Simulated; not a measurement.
Results of a calculation; reference values are marked as such.
Species: B2+. Configuration: 1s1 2s1 3d1 (not the ground configuration). Code: a radial shooting solver on a logarithmic mesh with Libxc functionals. Model: scalar-relativistic Kohn-Sham, PBEsol, spin-polarised, spherical densities, finite nucleus; open shells are filled with parallel spins first; Fermi nuclear charge, rms radius 2.406 fm.

Normalised radial functions P(r) = r R(r), r in bohr:

| r | 2s up | 3s up |
|---|---|---|
| 0.03059 | 0.1733 | 0.0806 |
| 0.0428 | 0.2274 | 0.1057 |
| 0.0599 | 0.2903 | 0.1348 |
| 0.08382 | 0.3559 | 0.1651 |
| 0.1173 | 0.4105 | 0.1897 |
| 0.1628 | 0.4293 | 0.1969 |
| 0.2278 | 0.3775 | 0.1695 |
| 0.3188 | 0.2151 | 0.0884 |
| 0.4461 | -0.0754 | -0.0531 |
| 0.6243 | -0.4503 | -0.2256 |
| 0.8667 | -0.7791 | -0.3437 |
| 1.213 | -0.9015 | -0.2861 |
| 1.697 | -0.7139 | 0.0215 |
| 2.375 | -0.3670 | 0.4292 |
| 3.323 | -0.1104 | 0.6161 |
| 4.65 | -0.0160 | 0.4316 |
| 6.455 | -0.0009 | 0.1565 |
| 9.033 | 0.0000 | 0.0237 |

2s up: eigenvalue -45.099 eV, 1 radial node at r = 0.414 bohr, <r> = 1.38 bohr, 90 % of the charge inside 2.12 bohr. 3s up (empty): eigenvalue -14.625 eV, 2 radial nodes at r = 0.399, 1.67 bohr, <r> = 3.53 bohr, 90 % of the charge inside 5.12 bohr.

The calculation behind this took 0.09 s (wall time) on one thread of Intel Xeon Platinum 8259CL. The host was shared, so the time is rough.
